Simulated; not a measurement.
A set of 12 reactions (hydrolysis), with CCSD(T)/CBS values in kJ/mol:

```csv
reaction,ΔE
`N/C(Cl)=[CH]/[GeH3]` + H₂O → `[OH][GeH3]` + `C=C(N)Cl`,-18.2
`C[Si](F)([SiH3])S` + H₂O → `C[Si](O)([SiH3])S` + H–F,40.7
`C=C[Si](C)(F)Cl` + H₂O → `C=C[Si](C)(O)F` + HCl,-1.9
`FC[BH][SnH3]` + H₂O → `OBCF` + `[SnH4]`,-135.2
`[OH][AlH][O]CF` + H₂O → `[OH][AlH][OH]` + `OCF`,6.0
`[OH][In]([OH])[O][SiH3]` + H₂O → `[OH][In]([OH])[OH]` + `O[SiH3]`,19.6
`C=NC(=N)OC` + H₂O → `COC(=N)O` + `C=N`,13.3
`NC(N)([SiH3])S` + H₂O → `NC(N)(O)[SiH3]` + H₂S,14.3
`[CH3][SnH2][SiH2][InH][Cl]` + H₂O → `[OH][InH][Cl]` + `[CH3][SnH2][SiH3]`,21.3
`NC(=S)[O][AlH2]` + H₂O → `[OH][AlH2]` + `NC(O)=S`,-29.4
`[CH3][SnH2][SiH2]O` + H₂O → `O[SiH2][SnH2][OH]` + CH₄,-32.2
`C#C[SiH2]B(C)F` + H₂O → `CB(F)[SiH2]O` + `C#C`,-36.7
```

Program: an electronic-structure code. Geometries: PBE0-D4/def2-TZVP. ΔE: electronic, gas phase. CCSD(T)/CBS is the MP2 limit (def2-TZVPP, def2-QZVPP) plus CCSD(T) − MP2 in def2-TZVPP, frozen cores. This one scheme is used for every species. Functionals use def2-TZVPP. B3LYP here is the variant with VWN-RPA as its local correlation; programs differ in this. Elements past krypton have def2 core potentials. For Ge, In, Sn outer-core shells are correlated without core-valence functions, which leaves a few kJ/mol of doubt a bond. Scalar relativity is left out up to krypton. Each species was taken in one conformer, which may not be the lowest.

(1) Give the mean, mean absolute and largest difference (level minus CCSD(T)/CBS, kJ/mol) for: PBE-D4, r2SCAN-D4, PBE0-D4, B3LYP-D4, ωB97M-V, B2PLYP, r2SCAN, PBE0, MP2/def2-TZVPP, CCSD/def2-TZVPP, HF/def2-QZVPP, MP2/def2-QZVPP, MP2/CBS(def2), CCSD/CBS(def2). (Best estimate.)

The largest T1 diagnostic in the set is 0.017, for `[OH][In]([OH])[OH]` (customary mark 0.02).

CCSD(T)/CBS is a level of theory with its own doubt, and the functionals carry their triple-zeta basis error, so these figures describe this set and don't rank the functionals.

## Answers

(1) Computed: 
| level | mean | mean absolute | largest |
| --- | --- | --- | --- |
| PBE-D4 | -1.8 | 4.7 | -10.4 |
| r2SCAN-D4 | -5.5 | 6.0 | -11.5 |
| PBE0-D4 | -1.3 | 4.2 | 9.8 |
| B3LYP-D4 | -4.9 | 5.2 | -13.2 |
| ωB97M-V | -5.9 | 6.1 | -14.2 |
| B2PLYP | -8.1 | 8.6 | -16.8 |
| r2SCAN | -6.5 | 7.1 | -12.5 |
| PBE0 | -4.5 | 5.6 | -11.7 |
| MP2/def2-TZVPP | -1.4 | 2.5 | -8.0 |
| CCSD/def2-TZVPP | -5.0 | 5.1 | -11.0 |
| HF/def2-QZVPP | -13.9 | 15.2 | -30.2 |
| MP2/def2-QZVPP | 0.7 | 2.2 | 7.2 |
| MP2/CBS(def2) | 2.2 | 3.0 | 10.0 |
| CCSD/CBS(def2) | -1.4 | 1.7 | -3.6 |

Wall-clock times of runs on species here (2 to 13 atoms): PBE-D4/def2-TZVPP single point (37 runs), 0.2 to 3.6 s each on 2 to 4 threads, plus one NVIDIA H100 GPU for 3 of the runs; B97M-V/def2-TZVPP single point (25 runs), 0.45 to 12 s each on 2 to 4 threads, plus one NVIDIA H100 GPU for one of the runs; MP2/def2-QZVPP single point (25 runs), 3 to 44 s each on 2 to 4 threads, plus one NVIDIA H100 GPU for 3 of the runs; CCSD(T)/def2-TZVPP single point (37 runs), 0.25 s to 6 min each on 2 to 4 threads, plus one NVIDIA H100 GPU for 4 of the runs. They ran on various AMD EPYC, Arm Neoverse and Intel Xeon processors (where recorded). Some hosts and some GPUs were shared, and the program was a development build.
